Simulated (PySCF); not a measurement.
A species of formula C5H9FO3Si has this rotational fingerprint, computed with PBE0/pcSseg-1 in PySCF (dipole) on a GFN2-xTB geometry, gas phase:

```
Rotational constants : A = 1439, B = 671.3, C = 480.1 MHz
Dipole components    : |μa| = 0.14 D, |μb| = 3.31 D, |μc| = 1.32 D
Inertial defect      : -51.25 u·Å²
κ                    : -0.60
```

Problem. Which candidate fits, each taken in the one conformer that was computed?
A. `[CH3:1]/[C:2](=[CH:3]/[C:4](=[O:5])[OH:6])[O:7][SiH2:8][CH2:9][F:10]` with C2–C3–C4–O5 -5°, C3–C4–O6–H 180°, C1–C2–O7–Si8 -84°, C2–O7–Si8–C9 -78°, O7–Si8–C9–F10 180°
B. `[CH3:1][CH2:2][O:3][C:4]1=[C:5]([O:6][SiH2:7][OH:8])[C@H:9]1[F:10]` with C1–C2–O3–C4 66°, C2–O3–C4–C5 -9°, C4–C5–O6–Si7 155°, C5–O6–Si7–O8 178°, O6–Si7–O8–H -38°
C. `[O:1]=[C:2]([OH:3])/[CH:4]=[C:5](/[CH2:6][CH2:7][F:8])[SiH2:9][OH:10]` with O1–C2–O3–H 0°, O1–C2–C4–C5 -1°, C4–C5–C6–C7 -99°, C5–C6–C7–F8 -68°, C4–C5–Si9–O10 -60°

Solution. B. It is CCOC1=C(O[SiH2]O)[C@H]1F, an asymmetric top, point group C1. The candidates at the same level (rigid rotor, commonest isotopes):

```json
{"SMILES": "CCOC1=C(O[SiH2]O)[C@H]1F", "A (MHz)": "1439", "B (MHz)": "671.3", "C (MHz)": "480.1", "μa (D)": "0.14", "μb (D)": "3.31", "μc (D)": "1.32", "Δ (u·Å²)": "-51.25", "point group": "C1", "rotor": "asymmetric top"}
{"SMILES": "O=C(O)/C=C(/CCF)[SiH2]O", "A (MHz)": "1524", "B (MHz)": "765.3", "C (MHz)": "569.5", "μa (D)": "0.95", "μb (D)": "3.81", "μc (D)": "0.70", "Δ (u·Å²)": "-104.53", "point group": "C1", "rotor": "asymmetric top"}
{"SMILES": "C/C(=C/C(=O)O)O[SiH2]CF", "A (MHz)": "1393", "B (MHz)": "753.3", "C (MHz)": "517.0", "μa (D)": "2.42", "μb (D)": "1.74", "μc (D)": "0.87", "Δ (u·Å²)": "-56.15", "point group": "C1", "rotor": "asymmetric top"}
```

`O=C(O)/C=C(/CCF)[SiH2]O` has C 19 % too high; `C/C(=C/C(=O)O)O[SiH2]CF` has B 12 % too high. No structure here is proved a minimum.

Run times: 3 timed runs behind this (PBE0/pcSseg-1 NMR shielding; inputs of 19 atoms) needed 39 to 62 s of wall time each, on one thread of Arm Neoverse V1 or Arm Neoverse V2. The hosts were shared, so the times are rough.
